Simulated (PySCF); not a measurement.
This PySCF input asks for the NMR shieldings of SMILES C[Si@H](N[SiH3])[NH][GeH3], CH₁₂GeN₂Si₂; the geometry comes from GFN2-xTB.

```python
import basis_set_exchange as bse
import numpy as np
from pyscf import gto, dft
from pyscf.prop import nmr

atoms = """
C    -0.667219   -2.203162    0.393554
Si   -0.034683   -0.427545    0.561225
N    -0.796567    0.625271   -0.580128
Si   -2.457541    1.088391   -0.687154
N     1.651434   -0.408864    0.142715
Ge    2.705028    1.057756    0.095032
H    -1.746636   -2.217370    0.487885
H    -0.261251   -2.847285    1.166715
H    -0.413982   -2.634170   -0.569829
H    -0.262946    0.074191    1.931711
H    -0.153022    1.175334   -1.125791
H    -2.806068    2.113434    0.306065
H    -3.257899   -0.111279   -0.446475
H    -2.645841    1.617426   -2.039356
H     2.133032   -1.269806    0.342835
H     2.179156    1.992529   -0.949198
H     2.745300    1.788731    1.408629
H     4.080945    0.592737   -0.270084
"""
names = dict.fromkeys(["C", "Si", "N", "Ge", "H"], "pcSseg-1")
basis = {el: gto.basis.parse(bse.get_basis(n, elements=[el], fmt="nwchem")) for el, n in names.items()}
mol = gto.M(atom=atoms, basis=basis, charge=0, verbose=0)
mf = dft.RKS(mol, xc="PBE0")
mf.grids.level = 2
mf.grids.alignment = dft.numint.BLKSIZE   # the property module wants whole blocks of grid points
mf.conv_tol = 1e-9
mf.kernel()

calc = nmr.RKS(mf)   # GIAO
C = mf.mo_coeff
Co = C[:, mf.mo_occ > 0]
resp = mf.gen_response(singlet=True, hermi=2)
def vind(x):   # induced exchange potential for any number of trial vectors
    d = np.einsum("pi,xij,qj->xpq", C, 2 * x.reshape(-1, C.shape[1], Co.shape[1]), Co, optimize=True)
    return np.einsum("xpq,pi,qj->xij", resp(d - d.transpose(0, 2, 1)), C, Co, optimize=True).ravel()
mo1, _ = nmr.rhf.solve_mo1(calc, with_cphf=vind)
sigma = calc.kernel(mo1)
for i, s in enumerate(sigma):   # ppm
    w = np.linalg.eigvalsh((s + s.T) / 2)
    print("%2d %-2s iso %8.1f  s11 %8.1f  s22 %8.1f  s33 %8.1f" % (i, mol.atom_pure_symbol(i), w.mean(), *w))
```

Task: Give the expected output.

Result: 
```
 0 C  iso    186.3  s11    177.2  s22    185.5  s33    196.3
 1 Si iso    362.3  s11    325.8  s22    369.5  s33    391.6
 2 N  iso    254.3  s11    230.7  s22    249.4  s33    283.0
 3 Si iso    410.4  s11    367.4  s22    394.2  s33    469.6
 4 N  iso    264.1  s11    231.9  s22    256.6  s33    303.7
 5 Ge iso   1485.8  s11   1345.4  s22   1452.1  s33   1660.0
 6 H  iso     31.2  s11     26.1  s22     29.7  s33     37.9
 7 H  iso     31.8  s11     27.4  s22     29.1  s33     38.8
 8 H  iso     31.6  s11     27.8  s22     29.2  s33     37.9
 9 H  iso     26.3  s11     23.4  s22     24.3  s33     31.2
10 H  iso     31.7  s11     21.3  s22     31.7  s33     42.1
11 H  iso     26.9  s11     22.8  s22     25.0  s33     32.8
12 H  iso     27.1  s11     22.8  s22     26.6  s33     31.7
13 H  iso     27.0  s11     23.3  s22     25.1  s33     32.6
14 H  iso     32.3  s11     21.6  s22     30.4  s33     44.9
15 H  iso     27.4  s11     19.9  s22     24.4  s33     38.0
16 H  iso     27.1  s11     20.1  s22     22.4  s33     38.9
17 H  iso     27.4  s11     20.4  s22     22.5  s33     39.1
```

These numbers come from an equivalent density-fitted implementation of the same equations, which agrees with the script to about 0.01 ppm for H and up to a few tenths of a ppm for heavy atoms, so last digits may differ.

Relativistic effects, spin–orbit coupling among them, are left out; they matter for Ge and for the light atoms bonded to it.

Size and cost of the density-fitted run: 200 basis functions, 68 s wall time on 1 thread of an Arm Neoverse N1, shared host; peak memory 0.84 GiB.
